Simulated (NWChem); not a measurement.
Isomers of C2H5FOSi, each optimised at PBE0/def2-SVP with NWChem, gas phase unless a solvent is named. Flexible species stand in one conformer each, which need not be the lowest.  Relative energies count from the lowest isomer at each level and are electronic, without zero-point energy, on those geometries.

A: F/C=C/O[SiH3]
B: F[C@@H]1CO[SiH2]1
C: F[SiH]1COC1
D: C1C[Si@@H](O1)F

```json
[
 {"quantity": "relative energy, PBE0/def2-SVP (kcal/mol)", "A": "60.0", "B": "55.8", "C": "40.2", "D": "0.0"},
 {"quantity": "relative energy, B3LYP/def2-TZVP (kcal/mol)", "A": "61.3", "B": "60.9", "C": "42.9", "D": "0.0"},
 {"quantity": "relative energy, BLYP/def2-TZVP (kcal/mol)", "A": "58.1", "B": "59.8", "C": "41.1", "D": "0.0"},
 {"quantity": "relative energy, TPSSh/def2-TZVP (kcal/mol)", "A": "62.0", "B": "58.8", "C": "41.6", "D": "0.0"},
 {"quantity": "orbital gap (eV), PBE0/def2-SVP", "A": "7.00", "B": "7.84", "C": "8.25", "D": "9.19"}
]
```
